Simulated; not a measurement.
Values are calculated unless marked as measured or tabulated.
The lawrencium ion Lr53+, configuration [Kr] 4d10 4f3 7d1 (not the ground configuration). Level of theory: scalar-relativistic Kohn-Sham, PBE, spin-unpolarised, spherical densities, finite nucleus; Fermi nuclear charge, rms radius 5.95 fm (estimated from 0.836 A^(1/3) + 0.57 fm) (a radial shooting solver on a logarithmic mesh with Libxc functionals).

Normalised radial functions P(r) = r R(r), r in bohr:

r,4d,7d
0.00229,0.0010,0.0004
0.003472,0.0030,0.0012
0.005305,0.0089,0.0035
0.008042,0.0256,0.0101
0.01229,0.0725,0.0285
0.01878,0.1921,0.0752
0.02846,0.4511,0.1748
0.04349,0.9063,0.3426
0.06593,1.3499,0.4756
0.1007,1.0996,0.2750
0.1527,-0.4350,-0.3685
0.2334,-2.0677,-0.4468
0.3566,-1.6484,0.6438
0.5406,-0.4000,-0.1723
0.826,-0.0186,-0.4085
1.252,-0.0001,1.2696
1.913,0.0000,0.1982
2.9,0.0000,0.0012

4d: eigenvalue -3457.3 eV, 1 radial node at r = 0.139 bohr, <r> = 0.275 bohr, 90 % of the charge inside 0.401 bohr. 7d: eigenvalue -943.28 eV, 4 radial nodes at r = 0.122, 0.280, 0.521, 0.888 bohr, <r> = 1.11 bohr, 90 % of the charge inside 1.52 bohr.

Time and hardware: the run behind this took 0.12 s of wall time on one thread (processor not recorded).
